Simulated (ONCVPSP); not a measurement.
Transferability test, ONCV potential for U

```json
{
  "Element": "uranium",
  "Generator": "ONCVPSP 4.0.1",
  "Type": "optimised norm-conserving Vanderbilt (ONCV)",
  "Functional": "PBEsol",
  "Relativity": "fully relativistic",
  "Frozen core": "[Xe] 4f14 5d10",
  "Valence charge": "14",
  "Reference configuration": "5f3 6s2 6p6 6d1 7s2",
  "Partial waves": "6s+7s: rc 2.70 bohr, ncon 3, nbas 8, qcut 4.9 1/bohr, 2 projectors; 6p: rc 1.85 bohr, ncon 5, nbas 9, qcut 3.7 1/bohr, 2 projectors, debl 3.5 Ha; 6d: rc 4.00 bohr, ncon 4, nbas 9, qcut 3.1 1/bohr, 2 projectors, debl 0.6 Ha; 5f: rc 1.80 bohr, ncon 4, nbas 9, qcut 9.8 1/bohr, 2 projectors, debl 3 Ha",
  "Local potential": "polynomial inside 1.35 bohr (lpopt 5, dvloc0 4 Ha)",
  "Core correction": "none"
}
```

Open shells are filled in proportion to 2j + 1.

Energies are relative to the spin-unpolarised reference configuration 5f3 6s2 6p6 6d1 7s2; without spin polarisation the order of configurations can differ from experiment. Not all tests gave a result: 1 of 4 tests not solved or not reliable.

```json
{"valence configuration": "5f3 6s2 6p6 6d1 7s1", "charge": "+1", "ΔE all-electron (eV)": "6.755", "error AE − PS (meV)": "-0.7"}
{"valence configuration": "5f3 6s2 6p6 6d1 7s0", "charge": "+2", "ΔE all-electron (eV)": "18.790", "error AE − PS (meV)": "-7.5"}
{"valence configuration": "5f4 6s2 6p6 6d0 7s1", "charge": "+1", "ΔE all-electron (eV)": "6.304", "error AE − PS (meV)": "-17"}
```

Note: ghosts flagged at negative energy: s at -17.2 eV; GHOST(+) flagged for d5/2 at 46.9 eV, d3/2 at 61.4 eV, p3/2 at 133.4 eV, p1/2 at 191.0 eV. A true bound ghost makes a file unfit for plane-wave use.

Time and hardware: the ONCVPSP run behind this took 11 s on one thread (processor not recorded).
